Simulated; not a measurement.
Reaction (ligand exchange at a Ga–C bond): `C=[CH][GaH][F]` + `CC(C)N` → `CC(C)[NH][GaH][F]` + `C=C`

Program: an electronic-structure code. Geometries: PBE0-D4/def2-TZVP. ΔE: electronic, gas phase. CCSD(T)/CBS adds triple-zeta CCSD(T) − MP2 to the extrapolated MP2 energy (def2 sets, frozen cores). This one scheme is used for every species. DFT in def2-TZVPP. B3LYP here is the variant with VWN-RPA as its local correlation; programs differ in this. For Ga outer-core shells are correlated without core-valence functions, which leaves a few kJ/mol of doubt a bond. Scalar relativity is left out up to krypton. Each species was taken in one conformer, which may not be the lowest.

```json
{"level": "PBE0-D4", "ΔE (kJ/mol)": "-44.3", "difference from CCSD(T)/CBS": "5.7"}
{"level": "B3LYP-D4", "ΔE (kJ/mol)": "-48.7", "difference from CCSD(T)/CBS": "1.3"}
{"level": "ωB97M-V", "ΔE (kJ/mol)": "-45.1", "difference from CCSD(T)/CBS": "4.9"}
{"level": "B2PLYP", "ΔE (kJ/mol)": "-46.8", "difference from CCSD(T)/CBS": "3.2"}
{"level": "PBE", "ΔE (kJ/mol)": "-41.0", "difference from CCSD(T)/CBS": "9.0"}
{"level": "PBE0", "ΔE (kJ/mol)": "-40.8", "difference from CCSD(T)/CBS": "9.2"}
{"level": "B3LYP", "ΔE (kJ/mol)": "-42.7", "difference from CCSD(T)/CBS": "7.3"}
{"level": "HF/def2-TZVPP", "ΔE (kJ/mol)": "-41.3", "difference from CCSD(T)/CBS": "8.7"}
{"level": "MP2/def2-TZVPP", "ΔE (kJ/mol)": "-50.9", "difference from CCSD(T)/CBS": "-0.9"}
{"level": "SCS-MP2/def2-TZVPP", "ΔE (kJ/mol)": "-49.9", "difference from CCSD(T)/CBS": "0.1"}
{"level": "CCSD/def2-TZVPP", "ΔE (kJ/mol)": "-48.5", "difference from CCSD(T)/CBS": "1.5"}
{"level": "CCSD(T)/def2-TZVPP", "ΔE (kJ/mol)": "-49.6", "difference from CCSD(T)/CBS": "0.4"}
{"level": "HF/def2-QZVPP", "ΔE (kJ/mol)": "-41.8", "difference from CCSD(T)/CBS": "8.2"}
{"level": "MP2/def2-QZVPP", "ΔE (kJ/mol)": "-51.3", "difference from CCSD(T)/CBS": "-1.3"}
{"level": "MP2/CBS(def2)", "ΔE (kJ/mol)": "-51.3", "difference from CCSD(T)/CBS": "-1.3"}
{"level": "CCSD/CBS(def2)", "ΔE (kJ/mol)": "-48.9", "difference from CCSD(T)/CBS": "1.1"}
{"level": "CCSD(T)/CBS", "ΔE (kJ/mol)": "-50.0", "difference from CCSD(T)/CBS": "0"}
```

Largest T1 diagnostic among the species: 0.014.

In def2-TZVPP, CCSD(T) changes the Hartree–Fock value by −8.4 kJ/mol (the triples alone add −1.2 kJ/mol) and MP2 changes it by −9.6 kJ/mol. The D4 term adds −5.9 kJ/mol with B3LYP and −3.4 kJ/mol with PBE0; it sums over pairs of atoms, weighted by their polarisabilities, and B3LYP, whose exchange is more repulsive, gets the larger term.

CCSD(T)/CBS has its own doubt, a few kJ/mol and more with outer-core shells, so smaller differences from it don't rank the levels.

Wall times of runs on species here (6 to 15 atoms): PBE0-D4/def2-TZVPP single point (4 runs), 0.5 to 12 s each on 2 to 4 threads, plus one NVIDIA H100 GPU for one of the runs; B97M-V/def2-TZVPP single point (3 runs), 1.6 to 7.5 s each on 2 to 4 threads; CCSD(T)/def2-QZVPP single point, 7 s on one NVIDIA H100 GPU, with 2 threads; MP2/def2-QZVPP single point (3 runs), 9.5 to 19 s each on 2 to 4 threads, plus one NVIDIA H100 GPU for one of the runs; PBE0-D4/def2-TZVP relaxation (4 runs), 2.9 to 41 s each on 2 to 4 threads, plus one NVIDIA H100 GPU for one of the runs; PBE0-D4/def2-TZVP vibrational analysis (3 runs), 12 s to 1.7 min each on 2 to 4 threads. They ran on AMD EPYC 7R13 or Arm Neoverse V2 (where recorded). Some hosts and some GPUs were shared with other jobs. The program was a development build.
